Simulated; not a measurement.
Results of a calculation; reference values are marked as such.
Species: neutral copernicium. Configuration: [Rn] 5f14 6d10 7s2 (a chosen configuration; the ground configuration is not known). Level of theory: scalar-relativistic Kohn-Sham, PBE, spin-polarised, spherical densities, finite nucleus; Fermi nuclear charge, rms radius 6.07 fm (estimated from 0.836 A^(1/3) + 0.57 fm) (a radial shooting solver on a logarithmic mesh with Libxc functionals).

X-ray form factor f0, the Fourier transform of the density (f0(0) = 112):

| sin(theta)/lambda (1/angstrom) | f0 (electrons) |
|---|---|
| 0.05 | 110.603 |
| 0.1 | 106.859 |
| 0.15 | 101.750 |
| 0.2 | 96.189 |
| 0.25 | 90.728 |
| 0.3 | 85.607 |
| 0.4 | 76.566 |
| 0.5 | 68.950 |
| 0.6 | 62.483 |
| 0.8 | 52.200 |
| 1 | 44.585 |
| 1.25 | 37.692 |
| 1.5 | 32.605 |
| 2 | 24.836 |

Timing: the run behind this took 0.4 s of wall time on one thread (processor not recorded).
